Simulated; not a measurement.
The numbers below are computed, except where a source is named.
Species: Pu+. Configuration: [Rn] 5f6 7s1. Level of theory: Dirac Kohn-Sham, LB94 model potential, spin-unpolarised, spherical densities, finite nucleus; open shells fill j = l - 1/2 first; Fermi nuclear charge, rms radius 5.8948 fm (a radial shooting solver on a logarithmic mesh with Libxc functionals).

Spin-orbit splittings of the eigenvalues, e(l+1/2) - e(l-1/2), with zeta = 2 splitting/(2l+1) and mean radii in bohr:

shell  occ.  splitting (eV)  zeta (eV)  <r> j=l-1/2  <r> j=l+1/2
2p        6            4292       2861      0.04402      0.05454
3p        6           993.4      662.3       0.1334       0.1522
3d       10           199.4      79.76       0.1311       0.1366
4p        6           260.2      173.5       0.3069       0.3440
4d       10           47.65      19.06       0.3396       0.3506
4f       14           12.74      3.639       0.3371       0.3425
5p        6           64.35      42.90       0.6613       0.7427
5d       10           9.499      3.800       0.8268       0.8554
5f        6           1.055     0.3015        1.361        1.411
6p        6           10.20      6.800        1.584        1.843

The calculation behind this took 0.22 s of wall time on one thread (processor not recorded).
